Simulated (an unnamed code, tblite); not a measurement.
Isomers of Ga3N4⁻ (singlet), found by a short tight-binding search and relaxed with PBE-D4/def2-SVPD in the unnamed code.

The xTB rows come from tblite. Correlated methods freeze 31 core orbitals; core or outer-core shells of Ga are correlated, in sets that lack core-valence functions.

Run but left out: HF/STO-3G (B: restricted singlet, unstable in another Hartree–Fock run and untested here); HF/def2-TZVPD (B: restricted singlet, unstable towards broken spin symmetry).

B: The restricted singlet is unstable towards broken spin symmetry in Hartree–Fock (as tested in another run); at PBE-D4/def2-TZVPD, BLYP-D4/def2-TZVPD, r2SCAN-D4/def2-TZVPD, PBE0-D4/def2-TZVPD and others this wasn't settled. At PBE-D4/def2-TZVPD, BLYP-D4/def2-TZVPD, r2SCAN-D4/def2-TZVPD the highest occupied level of the charge -1 singlet lies above zero (up to 0.61 eV). The electron is either unbound and held by the finite basis, or the level is raised by self-interaction error. At MP2/def2-TZVPD the restricted singlet (for correlated methods, its reference) is unstable: a solution with broken spin symmetry lies lower.

Other spin states weren't relaxed.

A:

```xyz
7

Ga   -1.162   -1.996   -0.840
Ga    2.211   -0.216    1.051
Ga   -1.052    2.212   -0.206
N    -1.196    0.117   -0.569
N     0.569   -1.196    0.111
N     0.629    1.080    0.454
N     0.001    0.000   -0.001
```

B:

```xyz
7

Ga    1.546   -0.914   -0.622
Ga   -1.395    0.425    1.220
Ga   -0.384    1.251   -1.523
N     0.939    0.341    1.252
N     0.748    1.154    0.356
N    -0.589   -1.484    0.138
N    -0.866   -0.773   -0.821
```

**Question.** Estimate their order by electronic energy at PBE0-D4/def2-TZVPD, counted from the lowest.

**Answer.** B (0.0) < A (1.3), in kcal/mol.

**Question.** Do the other levels pick the same lowest one?

**Answer.** Not GFN1-xTB, GFN2-xTB, ωB97M-V/def2-TZVPD. Energies above each level's lowest (kcal/mol):

```
               level     A     B
            GFN1-xTB   0.0   3.9
            GFN2-xTB   0.0  68.4
   PBE-D4/def2-TZVPD  13.2   0.0
  BLYP-D4/def2-TZVPD  16.2   0.0
r2SCAN-D4/def2-TZVPD   9.9   0.0
  PBE0-D4/def2-TZVPD   1.3   0.0
  ωB97M-V/def2-TZVPD   0.0   0.3
  RPA@PBE/def2-TZVPD  15.1   0.0
      MP2/def2-TZVPD  28.2   0.0
```
Point groups (tolerance 0.1 Å): A D3h, B C2v. Lower isomers may exist.

Timing (inputs of 7 atoms): wall time on 4 threads of Arm Neoverse V1. For example: BLYP-D4/def2-TZVPD single point in the unnamed code (2 runs), 6.5 to 7.5 s each on 4 threads; PBE-D4/def2-TZVPD single point in the unnamed code (2 runs), 7 s each on 4 threads; PBE0-D4/def2-TZVPD single point in the unnamed code (2 runs), 17 to 19 s each on 4 threads; MP2/def2-TZVPD single point in the unnamed code (2 runs), 14 to 60 s each on 4 threads; wB97M-V/def2-TZVPD single point in the unnamed code (2 runs), 29 s to 2 min each on 4 threads. The times give a sense of scale, and aren't a controlled comparison. The hosts were shared with other jobs. The unnamed code was a development build.
